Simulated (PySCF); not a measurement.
The aim was a calculation of C₄H₅N, charge -1, doublet (typed; the unrestricted solution is spin-contaminated), geometry from GFN2-xTB (a state made from the parent by changing its charge; the spin is typed, not shown lowest) (in this run its highest filled SCF level lies above zero, so its values depend strongly on the basis, on diffuse functions most of all) with PySCF with MP2/STO-3G.

Here is a job for PySCF.
```python
from pyscf import gto, scf, mp

mol = gto.Mole()
mol.atom = '''
C    -0.04995486   -1.07906447    0.56123814
C    -1.15502101   -0.30673478    0.23174145
C    -0.71018762    0.82084237   -0.47439752
N     0.73369944    0.83310904   -0.50790060
C     1.09703458   -0.44222352    0.06446047
H    -0.06038837   -2.05008844    1.04625134
H    -2.19607247   -0.55746084    0.40945613
H     1.14387859    1.64255790    0.01376257
H     2.12212363   -0.58557148    0.39453298
'''
mol.basis = 'sto-3g'
mol.charge = -1
mol.spin = 1
mol.verbose = 4
mol.build()

mf = scf.UHF(mol)
mf.kernel()

pt = mp.MP2(mf)
pt.kernel()
print('E(MP2) = %.10f' % pt.e_tot)
mf.analyze()
```

Output, abridged:

```
Traceback (most recent call last):
  File "input.py", line 19, in <module>
  File "site-packages/pyscf/gto/mole.py", line 2604, in build
  File "site-packages/pyscf/gto/mole.py", line 2392, in nelec
RuntimeError: Electron number 36 and spin 1 are not consistent
Note mol.spin = 2S = Nalpha - Nbeta, not 2S+1
```

Why isn't this the intended calculation, and what should change?

The line of atom 8 (H) was lost. The program stops before any SCF cycle: `RuntimeError: Electron number 36 and spin 1 are not consistent`. Mend: put the missing hydrogen line back.
```diff
+    H    -1.23666393    1.76188197   -0.60695401
```
The mended run converges to -206.22652 Eh.
